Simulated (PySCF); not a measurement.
CH6AlClSi, SMILES [CH3][Al]([SiH3])[Cl]. Heavy atoms are numbered as in [Al:1]([Cl:2])([CH3:3])[SiH3:7]. Hydrogens are named by the atom that carries them.

The structure is a stationary point at PBE0-D3(BJ)/def2-SVP. The structure was generated by enumeration; whether it is a known compound was not checked.

All values below come from PBE/def2-TZVP (PySCF).

ESP charges are fitted to the potential on shells at 1.4 to 2.0 van der Waals radii. Atomic charges (e), one atom of each kind:

```
atom        meta-Löwdin  Löwdin  Mulliken    IAO  ESP fit
----------  -----------  ------  --------  -----  -------
Al1                0.66   -0.23      0.51   0.79     0.70
Cl2               -0.32    0.28     -0.24  -0.34    -0.30
C3 (CH3)          -0.65   -0.50     -0.55  -0.82    -0.66
H on C3            0.14    0.14      0.15   0.17     0.14
Si7 (SiH3)         0.04    0.06     -0.11   0.09    -0.21
H on Si7          -0.06   -0.02     -0.02  -0.08     0.01
```
